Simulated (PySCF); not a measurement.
The aim was a calculation of C$_{2}$H$_{7}$N, charge +1, doublet, geometry from GFN2-xTB (a state made from the parent by changing its charge; the spin is typed, not shown lowest) with PySCF with WB97X/cc-pVDZ.

PySCF was given this input:
```python
from pyscf import gto, scf, dft

mol = gto.M(
    atom='''
C     1.21345303    0.27761551    0.17430656
N     0.03751869   -0.26276197   -0.35002414
C    -1.24784022   -0.03678500    0.14650277
H     1.92869828   -0.51779860    0.43796710
H     1.01682614    0.90235343    1.04484140
H     1.75201387    0.86309442   -0.58857406
H     0,12435315   -0.87090672   -1.16013127
H    -1.73453079   -0.98553706    0.42546873
H    -1.90726403    0.36768397   -0.63793418
H    -1.23640431    0.63546126    1.00367526
''',
    basis='cc-pvdz',
    charge=1,
    spin=1,
    verbose=5,
)

mf = dft.UKS(mol)
mf.xc = 'wb97x'
mf.kernel()
mf.analyze()
```

The log (banner, timings and long lists left out):

```
PySCF version 2.14.0

[INPUT] verbose = 5
[INPUT] max_memory = 4000
[INPUT] num. atoms = 10
[INPUT] num. electrons = 25
[INPUT] charge = 1
[INPUT] spin (= nelec alpha-beta = 2S) = 1
[INPUT] symmetry False subgroup None
[INPUT] Mole.unit = angstrom
[INPUT] Symbol           X                Y                Z      unit          X                Y                Z       unit  Magmom
[...]
[INPUT] ---------------- BASIS SET ----------------
[INPUT] l, kappa, [nprim/nctr], expnt,             c_1 c_2 ...
[INPUT] C
[...]
                                1000              0.005329 -0.001154
                                228               0.027077 -0.005725
                                64.71             0.101718 -0.023312
                                21.06             0.27474 -0.063955
                                7.495             0.448564 -0.149981
                                2.797             0.285074 -0.127262
                                0.5215            0.015204 0.544529
[...]
                                2.002             0.20948
                                0.5456            0.508557
[...]
[INPUT] H
[...]
                                1.962             0.137977
                                0.4446            0.478148
[...]
[INPUT] N
[...]
                                1357              0.005389 -0.001208
                                309.3             0.027406 -0.005992
                                87.73             0.103207 -0.024544
                                28.56             0.278723 -0.067459
                                10.21             0.44854 -0.158078
                                3.838             0.278238 -0.121831
                                0.7466            0.01544 0.549003
[...]
                                2.917             0.217169
                                0.7973            0.510319
[...]
nuclear repulsion = 77.1979926191789
number of shells = 36
number of NR pGTOs = 127
number of NR cGTOs = 77
basis = cc-pvdz
ecp = {}

******** <class 'pyscf.dft.uks.UKS'> ********
method = UKS
initial guess = minao
damping factor = 0
level_shift factor = 0
DIIS = <class 'pyscf.scf.diis.CDIIS'>
diis_start_cycle = 1
diis_space = 8
diis_damp = 0
SCF conv_tol = 1e-09
SCF conv_tol_grad = None
SCF max_cycles = 50
direct_scf = True
direct_scf_tol = 1e-13
number electrons alpha = 13  beta = 12
XC library pyscf.dft.libxc version 7.1.2
[...]
converged SCF energy = -134.632901939868  <S^2> = 0.75  2S+1 = 2
Total Energy =                        -134.632901939868162
[...]
spin_pop of  3 H 2py       0.00000
spin_pop of  3 H 2pz      -0.00000
spin_pop of  4 H 1s       -0.00000
spin_pop of  4 H 2s       -0.00000
spin_pop of  4 H 2px       0.00000
spin_pop of  4 H 2py      -0.00000
spin_pop of  4 H 2pz      -0.00000
spin_pop of  5 H 1s       -0.00000
spin_pop of  5 H 2s       -0.00000
spin_pop of  5 H 2px       0.00000
spin_pop of  5 H 2py      -0.00000
spin_pop of  5 H 2pz      -0.00000
spin_pop of  6 H 1s        0.99427
spin_pop of  6 H 2s        0.00573
spin_pop of  6 H 2px       0.00000
spin_pop of  6 H 2py       0.00000
spin_pop of  6 H 2pz       0.00000
spin_pop of  7 H 1s       -0.00000
spin_pop of  7 H 2s        0.00000
spin_pop of  7 H 2px      -0.00000
spin_pop of  7 H 2py       0.00000
spin_pop of  7 H 2pz       0.00000
spin_pop of  8 H 1s        0.00000
spin_pop of  8 H 2s        0.00000
spin_pop of  8 H 2px       0.00000
spin_pop of  8 H 2py       0.00000
spin_pop of  8 H 2pz      -0.00000
spin_pop of  9 H 1s       -0.00000
spin_pop of  9 H 2s        0.00000
spin_pop of  9 H 2px      -0.00000
spin_pop of  9 H 2py       0.00000
spin_pop of  9 H 2pz       0.00000
 ** Mulliken Spin Density (per atom)  **
spin density of  0 C =     -0.00000
spin density of  1 N =     -0.00000
spin density of  2 C =      0.00000
spin density of  3 H =     -0.00000
spin density of  4 H =     -0.00000
spin density of  5 H =     -0.00000
spin density of  6 H =      1.00000
spin density of  7 H =     -0.00000
spin density of  8 H =      0.00000
spin density of  9 H =     -0.00000
 ** Mulliken pop alpha/beta on meta-lowdin orthogonal AOs **
 ** Mulliken pop       alpha | beta **
In total            13.00000 | 12.00000
 ** Mulliken atomic charges   ( Nelec_alpha | Nelec_beta ) **
charge of  0C =     -0.20123  (     3.10061      3.10061 )
charge of  1N =      0.18878  (     3.40561      3.40561 )
charge of  2C =     -0.20124  (     3.10062      3.10062 )
charge of  3H =      0.23440  (     0.38280      0.38280 )
charge of  4H =      0.13618  (     0.43191      0.43191 )
charge of  5H =      0.23626  (     0.38187      0.38187 )
charge of  6H =     -0.00000  (     1.00000      0.00000 )
charge of  7H =      0.23626  (     0.38187      0.38187 )
charge of  8H =      0.23441  (     0.38279      0.38279 )
charge of  9H =      0.13618  (     0.43191      0.43191 )

WARN: System has nonzero charge 1; the dipole moment is origin-dependent.
Location of origin: [0. 0. 0.]

Dipole moment(X, Y, Z, Debye): -0.09086,  0.63809,  0.84972
```

Diagnose this run.

A coordinate of atom 7 has a decimal comma. The run ends without an error, but with the wrong result: -134.63290 Eh against -134.82950 Eh for the correct input (123.4 kcal/mol). Signs: nuclear repulsion 77.20 Eh in place of 85.13 Eh. Mend: use a decimal point.
```diff
     atom='''
-C     1.21345303    0.27761551    0.17430656
-N     0.03751869   -0.26276197   -0.35002414
-C    -1.24784022   -0.03678500    0.14650277
-H     1.92869828   -0.51779860    0.43796710
-H     1.01682614    0.90235343    1.04484140
-H     1.75201387    0.86309442   -0.58857406
-H     0,12435315   -0.87090672   -1.16013127
-H    -1.73453079   -0.98553706    0.42546873
-H    -1.90726403    0.36768397   -0.63793418
-H    -1.23640431    0.63546126    1.00367526
+C     1.213453    0.277616    0.174307
+N     0.037519   -0.262762   -0.350024
+C    -1.247840   -0.036785    0.146503
+H     1.928698   -0.517799    0.437967
+H     1.016826    0.902353    1.044841
+H     1.752014    0.863094   -0.588574
+H     0.124353   -0.870907   -1.160131
+H    -1.734531   -0.985537    0.425469
+H    -1.907264    0.367684   -0.637934
+H    -1.236404    0.635461    1.003675
 ''',
```
